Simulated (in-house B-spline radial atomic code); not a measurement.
# How G0W0 and RPA depend on the start: the protactinium ion Pa⁵⁺

Configuration [Xe] 4f14 5d10 6s2 6p6. Computed with an all-electron radial atomic-structure program (B-spline basis): all electrons, scalar-relativistic (spin-free one-electron X2C), finite nucleus, each spin shell either full or empty, empty states to l = 9 with an (l + 1/2)⁻⁴ tail; G0W0 by contour deformation at full frequency.

Without the two-electron picture change, the correlation of inner shells comes somewhat too large for so heavy an element.

Spin-orbit coupling, left out, splits p levels strongly here.

```tsv
start	mean-field 6p (eV)	G0W0 (eV)	QP weight	RPA correlation (Eh)
Hartree-Fock	-76.10	-77.19	0.968	-7.465
LDA VWN5	-70.40	-76.75	0.928	-7.9293
PBE	-70.15	-76.74	0.927	-7.9242
PBE0	-71.98	-76.88	0.947	-7.7988
r2SCAN	-70.66	-76.89	0.935	-7.8412
HSE06	-71.49	-76.89	0.943	-7.8076
B3LYP (VWN-RPA)	-71.56	-76.90	0.943	-7.8241
SCAN	-70.74	-76.84	0.936	-7.8479
TPSS	-70.27	-76.81	0.929	-7.9045
BHandHLYP	-73.54	?	?	?
CAM-B3LYP	-73.38	-77.00	0.955	-7.7779
LC-wPBE	-74.90	-76.98	0.960	-7.7905
wB97X	-74.31	?	?	?
PBEsol	-70.21	-76.73	0.927	-7.9264
BLYP	-69.91	-76.77	0.925	-7.9248
r2SCAN0	-72.31	-76.97	0.950	-7.7424
LDA exchange-only	-68.77	-76.78	0.920	-7.9275
```

**Question.** What G0W0 level, weight and RPA correlation energy follow from the wB97X start?

**Answer.** G0W0 level -76.96 eV, weight 0.959, RPA correlation -7.7595 hartree.

**Question.** What G0W0 level, weight and RPA correlation energy follow from the BHandHLYP start?

**Answer.** G0W0 level -77.03 eV, weight 0.956, RPA correlation -7.6817 hartree.

**Question.** How much of the dependence on the start does G0W0 remove?

**Answer.** The mean-field levels span 7.33 eV and the G0W0 levels 0.457 eV. Against 72 ± 2 eV (NIST, tabulated theory) the G0W0 removal energies are off by +4.73 to +5.19 eV, with spin-orbit coupling, Breit and QED terms left out.

Timing: 11 timed runs behind this took 7.2 to 10 s of wall time each (median 9 s), on one thread (processor not recorded).
